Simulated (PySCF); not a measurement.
A mixed set of molecules. Theory: PySCF 2.14.0, density-fitted response routines, TDDFT PBE0/def2-SVPD, vertical, gas phase, core orbitals frozen in the response. Geometries: GFN2-xTB; one conformer of each isolated species. Triplets are in the Tamm–Dancoff approximation. Ions are computed without counter-ions or solvent.

Task: Rank by computed lowest singlet excitation energy, lowest first.
A. `CC[C@@H]1CC[C@@H]1C`
B. `C1=C[PH2+]C=CC1`
C. `C/C=C(/C)C(C)C`
D. `C[C@@]1(F)CCSSC1`
E. `CCC(C)=C(C)C`
F. `C[N+]#CC[S@](C)=O`
G. `C=C(C)C(C)(C)C`

Result: F (3.79 eV), D (4.33 eV), E (5.81 eV), B (6.01 eV), C (6.21 eV), G (6.68 eV), A (7.68 eV).

```json
{"SMILES": "C[N+]#CC[S@](C)=O", "S1 (eV)": "3.79", "first f ≥ 0.01 (nm)": "327", "gap (eV)": "5.10", "f (S1)": "0.034", "HOMO (eV)": "-11.78", "LUMO (eV)": "-6.68", "S1 mainly": "H→L (93%)"}
{"SMILES": "C[C@@]1(F)CCSSC1", "S1 (eV)": "4.33", "first f ≥ 0.01 (nm)": "206", "gap (eV)": "5.87", "f (S1)": "0.007", "HOMO (eV)": "-6.56", "LUMO (eV)": "-0.69", "S1 mainly": "H→L (98%)"}
{"SMILES": "CCC(C)=C(C)C", "S1 (eV)": "5.81", "first f ≥ 0.01 (nm)": "213", "gap (eV)": "6.84", "f (S1)": "0.019", "HOMO (eV)": "-6.25", "LUMO (eV)": "0.59", "S1 mainly": "H→L (85%)"}
{"SMILES": "C1=C[PH2+]C=CC1", "S1 (eV)": "6.01", "first f ≥ 0.01 (nm)": "198", "gap (eV)": "7.14", "f (S1)": "0.008", "HOMO (eV)": "-12.77", "LUMO (eV)": "-5.63", "S1 mainly": "H→L (96%)"}
{"SMILES": "C/C=C(/C)C(C)C", "S1 (eV)": "6.21", "first f ≥ 0.01 (nm)": "184", "gap (eV)": "7.26", "f (S1)": "0.003", "HOMO (eV)": "-6.59", "LUMO (eV)": "0.68", "S1 mainly": "H→L+1 (75%)"}
{"SMILES": "C=C(C)C(C)(C)C", "S1 (eV)": "6.68", "first f ≥ 0.01 (nm)": "186", "gap (eV)": "7.63", "f (S1)": "0.019", "HOMO (eV)": "-7.07", "LUMO (eV)": "0.56", "S1 mainly": "H→L+1 (74%)"}
{"SMILES": "CC[C@@H]1CC[C@@H]1C", "S1 (eV)": "7.68", "first f ≥ 0.01 (nm)": "161", "gap (eV)": "8.80", "f (S1)": "0.012", "HOMO (eV)": "-8.01", "LUMO (eV)": "0.79", "S1 mainly": "H→L (95%)"}
```

H and L stand for HOMO and LUMO.

Mean S1 by what the SMILES shows (count): single bonds only 6.00 eV (2); a double or triple bond but no aromatic ring 5.70 eV (5).

Without π bonds the low states may be Rydberg-like; a valence basis with one diffuse set may place them up to an eV too high.

Time and hardware: 7 timed runs behind this (TDDFT PBE0/def2-SVPD; inputs of 14 to 21 atoms) took 30 s to 2.3 min of wall time each (median 44 s), on one thread of various AMD EPYC, Arm Neoverse and Intel Xeon processors (where recorded). Some hosts were shared with other jobs, which can slow a run.
